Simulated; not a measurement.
Consider the cleavage of the Ga–B bond: `C[B]([GaH2])CO` + `PS` → `S[PH][GaH2]` + `CBCO`.

Isolated molecules relaxed with PBE0-D4/def2-TZVP; ΔE leaves out vibrations. CCSD(T)/CBS adds triple-zeta CCSD(T) − MP2 to the extrapolated MP2 energy (def2 sets, frozen cores). This one scheme is used for every species. For Ga outer-core shells are correlated without core-valence functions, which leaves a few kJ/mol of doubt a bond. Scalar relativity is left out up to krypton. Each species was taken in one conformer, which may not be the lowest. Close contacts that the SMILES don't draw, and that count in the energies: O···Ga 2.33 Å in `C[B]([GaH2])CO`; Ga···S 2.53 Å in `S[PH][GaH2]`.

`C[B]([GaH2])CO`:

Cartesian coordinates in Å:
```
C 1.015 1.417 1.020
B 0.326 0.348 0.128
Ga 0.478 -0.500 -1.784
C -0.920 -0.485 0.600
O -1.398 -1.174 -0.578
H 0.605 2.381 0.681
H 0.803 1.344 2.091
H 2.094 1.495 0.868
H 1.281 -1.849 -1.985
H -0.132 0.133 -3.093
H -0.572 -1.205 1.357
H -1.737 0.091 1.055
H -1.843 -1.997 -0.360
```

`PS`:

Cartesian coordinates in Å:
```
P 0.450 0.316 0.583
S -0.651 -0.275 -1.124
H 1.044 -0.942 0.865
H -0.580 0.128 1.541
H -0.262 0.773 -1.865
```

`S[PH][GaH2]`:

Z-matrix (Å, degrees):
```
Ga
P 1 2.348
S 1 2.525 2 53.5
H 1 1.559 2 118.6 3 88.9
H 1 1.561 2 113.8 3 -92.8
H 2 1.421 1 95.4 3 -88.1
H 3 1.344 1 98.6 2 -91.1
```

`CBCO`:

Cartesian coordinates in Å:
```
C -0.595 0.355 -1.450
B -0.410 0.270 0.093
C 0.779 -0.489 0.741
O 0.875 -0.523 2.151
H -0.636 1.406 -1.761
H 0.173 -0.152 -2.038
H -1.574 -0.055 -1.726
H -1.217 0.810 0.811
H 1.709 -0.066 0.321
H 0.765 -1.522 0.350
H 0.131 -0.034 2.508
```

```json
{"species": "`C[B]([GaH2])CO`", "CCSD(T)/CBS(def2) energy (Eh)": "-2104.79664"}
{"species": "`PS`", "CCSD(T)/CBS(def2) energy (Eh)": "-740.51379"}
{"species": "`S[PH][GaH2]`", "CCSD(T)/CBS(def2) energy (Eh)": "-2665.06354"}
{"species": "`CBCO`", "CCSD(T)/CBS(def2) energy (Eh)": "-180.26920"}
```

Question: Work out ΔE.

Answer: ΔE = (-2665.06354) + (-180.26920) − (-2104.79664) − (-740.51379) = -0.02231 Eh = -0.61 eV.

Question: What do rigid-rotor, harmonic-oscillator terms from PBE0-D4/def2-TZVP frequencies (298.15 K, 1 bar) make of the CCSD(T)/CBS value? (An estimate is asked.)

Answer: Computed: ΔZPE = +0.02 eV, ΔH = -0.59 eV, ΔS = 7 J/(mol·K), ΔG = -0.61 eV.

Largest T1 diagnostic among the species: 0.014.

From BLYP to BHLYP (50 % exact exchange), in def2-TZVPP and without D4, ΔE moves by +0.04 eV. At CCSD(T), def2-SVP lies +0.12 eV from the extrapolated value and def2-TZVPP +0.04 eV.

Wall times of runs on species here (5 to 13 atoms): CCSD(T)/def2-SVP single point (4 runs), 0.35 to 3.9 s each on 2 threads, plus one NVIDIA H100 GPU for one of the runs; PBE0-D4/def2-TZVPP single point (4 runs), 1.1 to 3.1 s each on 2 threads, plus one NVIDIA H100 GPU for one of the runs; CCSD(T)/def2-TZVPP single point (4 runs), 4.2 s to 1.7 min each on 2 threads, plus one NVIDIA H100 GPU for one of the runs; PBE0-D4/def2-TZVP relaxation (4 runs), 6 to 55 s each on 2 threads, plus one NVIDIA H100 GPU for one of the runs; PBE0-D4/def2-TZVP vibrational analysis (4 runs), 20 s to 2 min each on 2 threads, plus one NVIDIA H100 GPU for one of the runs. They ran on various AMD EPYC and Arm Neoverse processors. The hosts and some GPUs were shared, and the program was a development build.
